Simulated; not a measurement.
All-electron atom: neutral zinc in [Ar] 3d10 4s1 5s1 (not the ground configuration).

All-electron calculation, scalar-relativistic Kohn-Sham, PBEsol, spin-polarised, spherical densities, point nucleus; open shells are filled with parallel spins first. Program: a radial shooting solver on a logarithmic mesh with Libxc functionals.

Energy parts (eV):
part                       energy
total                  -48826.899
kinetic                 49599.629
electron-nucleus      -117549.104
Hartree                 21025.996
exchange-correlation    -1903.420

Orbitals (lengths in bohr, moments of r in powers of bohr; r(max) is where P^2 peaks):
orbital  occ.  eigenvalue (eV)   r(max)       <r^4>
1s up       1        -9522.761  0.03293  0.00002989
1s down     1        -9522.708  0.03293  0.00002989
2s up       1        -1162.580   0.1894    0.006345
2s down     1        -1162.592   0.1894    0.006345
2p up       3        -1008.789   0.1521    0.004699
2p down     3        -1008.788   0.1521    0.004699
3s up       1        -134.4014   0.5885      0.4734
3s down     1        -134.3918   0.5885      0.4711
3p up       3         -88.7605   0.5925      0.6501
3p down     3         -88.7265   0.5925      0.6428
3d up       5         -15.7143   0.5664       3.546
3d down     5         -15.4832   0.5654       3.189
4s up       1         -10.5707    1.993       75.76
4s down     0          -9.2110    1.982       81.30
4p up       0          -4.4298    2.539       345.7
4p down     0          -3.2345    2.618       294.0
4d up       0          -0.5066    7.763       15260
5s up       1          -1.7424    6.858        5792

The highest occupied level is 5s up at -1.742 eV. The configuration is held as typed, so some empty levels lie below it. Summed over all electrons, <r^2> = 85.56 bohr^2, which gives a Langevin (diamagnetic) susceptibility term of -67.8 x 10^-6 cm^3/mol. Spin moment in Bohr magnetons: 2.

Timing: the calculation behind this took 0.23 s of wall time on one thread (processor not recorded).
